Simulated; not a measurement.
The structure below was handed to an optimiser as a first guess. Silole (intended: SMILES C1=C[SiH2]C=C1), positions of Si3 and C4 exchanged.

```xyz
11

C     -1.0290     0.7839    -0.3675
C      0.2107     1.2772    -0.2680
Si    -0.0728    -1.2869     0.2959
C      1.3917    -0.0968     0.2666
C     -1.1844    -0.6307    -0.0568
H     -1.8961     1.3629    -0.6586
H      0.4416     2.3096    -0.4755
H      1.9901     0.1274     1.5841
H      2.3916    -0.4293    -0.7495
H     -0.0781    -2.3341     0.5482
H     -2.1651    -1.0832    -0.1191
```
Charge 0, spin multiplicity 1.

Where does a relaxation with PBE0/def2-TZVP, restricted take it?

After 11 energy evaluations the energy has fallen by 259.3 kcal/mol and it rearranges, SMILES C1=CC[SiH]=C1. Against the start: Newly counted as bonds: C2–C4 (1.89 → 1.50 Å), C4–H8 (1.46 → 1.10 Å), C4–H9 (1.46 → 1.10 Å). The end point (Cs): minimum.

Final geometry:
```xyz
11

C     -0.9833     0.7899    -0.3449
C      0.3176     1.1258    -0.2101
Si     0.0698    -1.4126     0.3326
C      1.2511     0.0277     0.1978
C     -1.3811    -0.5857    -0.0902
H     -1.7250     1.5275    -0.6380
H      0.6880     2.1288    -0.3849
H      1.7563     0.2449     1.1470
H      2.0446    -0.1391    -0.5406
H      0.3720    -2.8066     0.7149
H     -2.4097    -0.9006    -0.1840
```

Another start of this set ends 17.1 kcal/mol lower at this level (the intended structure, SMILES C1=C[SiH2]C=C1; C2v). Bonds are judged by distance (1.2 times the sum of covalent radii, 1.32 for bridging hydrogen, 1.5 where pieces are held stiffly; atoms across a flat four-ring of two O, N, S or halogen bridges, and doubly bridged s-block atoms, are not joined).
